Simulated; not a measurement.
Values are calculated unless marked as measured or tabulated.
The table gives one normalised radial function P(r) = r R(r) of Lr99+ in [He] 2s2 (r in bohr). Code: a radial shooting solver on a logarithmic mesh with Libxc functionals. Model: scalar-relativistic Kohn-Sham, PBE, spin-polarised, spherical densities, finite nucleus; Fermi nuclear charge, rms radius 5.95 fm (estimated from 0.836 A^(1/3) + 0.57 fm).

r             P
0.001227  4.6219
0.001475  5.0948
0.001773  5.5862
0.002131  6.0864
0.002562  6.5816
0.003079  7.0534
0.003701  7.4780
0.004449  7.8265
0.005348  8.0655
0.006428  8.1587
0.007726  8.0710
0.009287  7.7732
0.01116   7.2492
0.01342   6.5041
0.01613   5.5707
0.01939   4.5122
0.0233    3.4177
0.02801   2.3883
0.03367   1.5150
0.04047   0.8554
0.04865   0.4199
0.05848   0.1742
0.07029   0.0591
0.08449   0.0157
0.1016    0.0031
0.1221    0.0004
0.1467    0.0000

Which n and l does it have? It may be an empty orbital.

Answer. n = 1, l = 0: the number of nodes gives n - l - 1 = 0, the rise at small r (about r^(l+1), flatter next to the nucleus through relativity) gives l, and the extent must fit the shell. The curve is that of 1s. 1s: eigenvalue -168685 eV, 0 radial nodes, <r> = 0.0114 bohr, 90 % of the charge inside 0.0214 bohr.

Timing: the calculation behind this took 0.07 s of wall time on one thread (processor not recorded).
